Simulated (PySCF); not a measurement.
Compound: C2H11N2Si3 (doublet state).
Numbering: `[CH2:1][Si:2]1([CH3:3])[NH:4][SiH2:5][SiH2:6][NH:7]1` (hydrogens: H8, H9 on C1; H10, H11, H12 on C3; H13 on N4; H14, H15 on Si5; H16, H17 on Si6; H18 on N7)

Cartesian coordinates in Å at the GFN2-xTB level; atoms count from 1:
```xyz
18
C2H11N2Si3 angstrom
C     -1.5521    1.0740    1.4023
Si    -0.7719    0.0633    0.0568
C     -2.0876   -0.7223   -1.0589
N      0.3665    1.0072   -0.8686
Si     2.0848    0.8788   -0.6649
Si     2.0350   -0.9747    0.6847
N      0.3083   -1.1375    0.7144
H     -2.6151    1.2121    1.4939
H     -0.9664    1.5721    2.1551
H     -2.7234   -1.3926   -0.4905
H     -2.7245    0.0396   -1.4955
H     -1.6444   -1.2912   -1.8691
H     -0.0074    1.7354   -1.4532
H      2.6726    0.7717   -2.0107
H      2.6026    2.1329   -0.0850
H      2.5312   -0.8270    2.0663
H      2.5901   -2.2420    0.1794
H     -0.1074   -1.8935    1.2318
```

The hyperfine couplings belong to this conformer and change with its torsions.

Computed, not measured: PySCF 2.14.0, UKS B3LYP, pcH-1 on C H N Si, non-relativistic, mean-field spin-orbit, GIAO. One conformer (not necessarily the lowest) at the GFN2-xTB geometry, without solvent, vibrations or thermal averaging. The geometry wasn't refined by DFT: couplings that depend on bond lengths, twists or pyramidal angles can differ widely from those at the functional's own minimum. No stability test was run, so a lower SCF solution isn't excluded.

(1) Predict the first-order ENDOR lines of N4/N7, H8/H9, H14/H17, H10/H11/H12, H13/H18 and H15/H16 under fast tumbling at B = 1219.2 mT (Q band).

(2) Which pairs are centred on the nuclear Larmor frequency, and which on half the coupling?

(3) At what field would the lower line of N4/N7 fall to zero frequency?

Answers

(1) ν± = |νn ± a/2|, one line for each electron-spin manifold; νn = |g_N| × 7.62259 MHz/T × B.

```csv
nuclei,isotope,g_N,νn (MHz),a_iso (MHz),lower line (MHz),upper line (MHz)
N4/N7,14N,0.4038,3.75,5.60,0.95,6.55
H8/H9,1H,5.5857,51.91,-56.85,23.48,80.34
H14/H17,1H,5.5857,51.91,3.67,50.07,53.75
H10/H11/H12,1H,5.5857,51.91,1.88,50.97,52.85
H13/H18,1H,5.5857,51.91,-1.68,51.07,52.75
H15/H16,1H,5.5857,51.91,-0.53,51.64,52.18
```

(2) Centred on νn, since |a| < 2νn: N4/N7, H8/H9, H14/H17, H10/H11/H12, H13/H18 and H15/H16. No pair has |a| > 2νn.

(3) Where νn = |a|/2, that is B = 2.80 MHz/(0.4038 × 7.62259 MHz/T) = 910 mT, as far as first order holds there.

Means are taken over nuclei equivalent by connectivity, which assumes that they swap fast.

The PySCF run behind this (18 atoms in its input) took 2.4 min of wall time on one thread of Arm Neoverse V2, with a peak memory of 1.1 GiB. The host was shared with other jobs, which can slow a run.
